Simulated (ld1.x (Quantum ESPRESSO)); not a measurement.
**Cutoff test, neptunium, TM semilocal**

```json
{"Element": "neptunium", "Generator": "ld1.x (Quantum ESPRESSO) 7.5", "Type": "norm-conserving Troullier–Martins (semilocal form)", "Functional": "LDA (PZ)", "Relativity": "scalar-relativistic", "Frozen core": "[Rn]", "Valence charge": "7", "Reference configuration": "5f4 6d1 7s1 7p0 (charge +1)", "Partial waves": "7s (bound): rc 2.75 bohr; 7p (bound, empty): rc 3.20 bohr; 6d (bound): rc 3.60 bohr; 5f (bound): rc 1.45 bohr", "Local potential": "the f channel", "Core correction": "Bessel-smoothed model core, default radius (core density twice the valence density)"}
```

The pseudo-atom Hamiltonian at the reference potential is diagonalised in spherical Bessel functions j_l(qr) that vanish at 20 bohr, with q² up to the cutoff. All-electron valence levels (Ry): 7s -0.7153, 7p -0.4064, 6d -0.5976, 5f -0.7811.

Question: How do the lowest levels (Ry) of each channel move with the cutoff, and are there ghosts?

Answer:

| cutoff (Ry) | s #1 | p #1 | d #1 | f #1 | Σ f·Δε (mRy) |
| --- | --- | --- | --- | --- | --- |
| 8 | -0.7109 | -0.3969 | -0.5915 | -0.0869 | 2787.4 |
| 12 | -0.7131 | -0.4047 | -0.5975 | -0.0896 | 2768.1 |
| 18 | -0.7148 | -0.4055 | -0.5976 | -0.0951 | 2744.4 |
| 30 | -0.7151 | -0.4063 | -0.5976 | -0.1392 | 2567.8 |
| 40 | -0.7153 | -0.4064 | -0.5976 | -0.2694 | 2047.0 |
| 50 | -0.7153 | -0.4064 | -0.5976 | -0.4589 | 1288.9 |
| 60 | -0.7153 | -0.4064 | -0.5976 | -0.5939 | 748.8 |
| 80 | -0.7153 | -0.4064 | -0.5976 | -0.7432 | 151.5 |
| 110 | -0.7153 | -0.4064 | -0.5976 | -0.7797 | 5.5 |
| 140 | -0.7153 | -0.4064 | -0.5976 | -0.7810 | 0.2 |
| 180 | -0.7153 | -0.4064 | -0.5976 | -0.7811 | 0.1 |
| 400 | -0.7153 | -0.4064 | -0.5976 | -0.7811 | 0.0 |

Result: no extra level below or beside the all-electron valence levels (s, p, d, f tested); the semilocal form is local in each channel, so this says nothing of the separable form that plane-wave codes build from it; 10 mRy is reached at 110 Ry and 1 mRy at 140 Ry.

Its largest configuration-test error is -312 meV.

The run behind this took 2.1 s on one thread (processor not recorded).
